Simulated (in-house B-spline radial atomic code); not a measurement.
Orbital energies and mean radii along the 67-electron series, configuration 1s2 2s2 2p6 3s2 3p6 3d10 4s2 4p6 4d10 4f14 5s2 5p1/2(2) 5p3/2(3). The effective charge is n√(-2ε), a non-relativistic measure. Computed with a B-spline radial code for spherical atoms: Dirac-Hartree-Fock, jj configuration that fills j = l - 1/2 first, finite nuclei.

For ions that NIST doesn't list, the configuration is carried over from the isoelectronic series.

```tsv
ion	Z	energy of 4f5/2 (Eh)	mean radius of 4f5/2 (bohr)	energy of 4d5/2 (Eh)	mean radius of 4d5/2 (bohr)	effective charge of 4f5/2
Cn45+	112	-97.402	0.24224	-115.66	0.26461	55.829
Fl47+	114	-104.81	0.23541	-123.61	0.25787	57.913
Mc48+	115	-108.61	0.23215	-127.68	0.25463	58.953
Lv49+	116	-112.47	0.22897	-131.81	0.25147	59.991
Ts50+	117	-116.39	0.22588	-136.01	0.24838	61.028
Og51+	118	-120.37	0.22288	-140.27	0.24537	62.064
```

(1) How does the screening of 4f5/2 change?

Answers

(1) Z less the effective charge goes from 56.17 at Z = 112 to 55.94 at Z = 118.

Timing: 6 timed runs behind this took 0.62 to 1.1 s of wall time each (median 0.82 s), on one thread (processor not recorded).
